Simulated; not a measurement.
Q: Calculated with a radial shooting solver on a logarithmic mesh with Libxc functionals: non-relativistic Kohn-Sham, LDA (Slater exchange, VWN5 correlation), spin-polarised, spherical densities, point nucleus; open shells are filled with parallel spins first (spin-orbit coupling, left out, can overturn this in heavy ions). Response by self-consistent Sternheimer equations with the Hartree and adiabatic LDA kernel. For heavy and open-shell atoms this level of theory can miss by tens of per cent. Rank In+, Ta3+, Gd+, Si3+, Rf+, At, Bh3+, Pu (NIST ground configurations) by static dipole polarisability, largest first.

A: Pu 250.7, Rf+ 80.80, Gd+ 78.08, At 41.64, In+ 26.32, Bh3+ 8.900, Ta3+ 6.750, Si3+ 6.632 bohr^3.

Run times: 8 timed runs behind this took 0.31 to 3 s of wall time each (median 2.1 s), on one thread (processor not recorded).
